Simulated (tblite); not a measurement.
Compound: C7H10FP.
Geometry (GFN2-xTB, Å), atoms numbered from 1 in this order:
```xyz
19
C7H10FP angstrom
C      1.7667    1.3639    0.7440
C      1.3544    0.4239   -0.0949
C      2.0692   -0.8786   -0.2813
P     -0.0626    0.7452   -1.2359
C     -1.3921    1.2177   -0.0118
C     -1.8873   -0.0535    0.6882
C     -1.6498   -1.1970   -0.2451
C     -0.7739   -0.9479   -1.2075
F     -0.4060   -1.8492   -2.1356
H      2.6302    1.2215    1.3747
H      1.2627    2.3117    0.8385
H      2.2339   -1.0697   -1.3418
H      3.0287   -0.8721    0.2316
H      1.4706   -1.7013    0.1117
H     -2.2041    1.6634   -0.5935
H     -1.0341    1.9707    0.6889
H     -1.3287   -0.2242    1.6141
H     -2.9432    0.0288    0.9517
H     -2.1445   -2.1441   -0.1036
```

Computed with GFN2-xTB (tblite): harmonic, unscaled wavenumbers at the GFN2-xTB geometry, gas phase. Against measured fundamentals such values can be off by several per cent, at times by over 20. One conformer, not necessarily the lowest.

Harmonic wavenumbers (cm⁻¹): 29.6, 76.0, 124.2, 153.7, 217.3, 252.4, 269.6, 328.1, 361.1, 388.1, 451.2, 496.1, 607.5, 617.0, 649.5, 689.2, 700.4, 793.6, 806.5, 887.7, 941.2, 945.1, 959.9, 1004.5, 1032.6, 1070.5, 1105.4, 1131.0, 1165.2, 1186.7, 1213.7, 1253.4, 1295.9, 1393.1, 1410.2, 1439.2, 1469.0, 1472.8, 1480.1, 1675.6, 1680.9, 2932.4, 2950.5, 2978.8, 2991.4, 2997.9, 3008.6, 3028.0, 3082.2, 3100.1, 3106.6.

A = 1772, B = 1369, C = 1005 MHz; mass 144.050 u (most abundant isotopes); point group C1, symmetry number 1.

Question: Zero-point energy?

Answer: Half the sum of the wavenumbers: 32701 cm⁻¹ = 93.50 kcal/mol.

Question: Entropy at 273.15 K, 1 bar (ideal gas, RRHO, classical rotation)?

Answer: Translation 40.40, rotation 29.01, vibration 26.45: S = 95.9 cal/(mol K).

Question: And Cp and H(273.15 K) − H(0)?

Answer: Cp = 36.52 cal/(mol K), of which vibrations give 28.57 (their classical limit is 51 R = 101.3); H(273.15 K) − H(0) = 6.00 kcal/mol without the zero-point energy, 3.83 from vibrations.

Question: What must be added to the electronic energy to get the Gibbs energy at 273.15 K and 1 bar?

Answer: ZPE + [H(273.15 K) − H(0)] − T·S = 93.50 + 6.00 − 26.18 = 73.32 kcal/mol.

Question: Blend soft modes into free rotors: weight 1/[1 + (100 cm⁻¹/ν̃)⁴] for the oscillator and the rest for a rotor with moment μB/(μ + B), μ = h/(8π²ν), B = 10⁻⁴⁴ kg m². What vibrational entropy results?

Answer: 24.10 cal/(mol K) in place of 26.45, which changes −T·S at 273.15 K by +0.64 kcal/mol.

Hindered rotation and anharmonicity are outside this model. Other conformers, if any are populated, would add a mixing term that is left out. The structure is chiral; the term R ln 2 for an equal mix with its mirror image is left out.

The GFN2-xTB harmonic vibrations run behind this (19 atoms in its input) took 0.72 s on one thread of Arm Neoverse V2. The host was shared with other jobs.
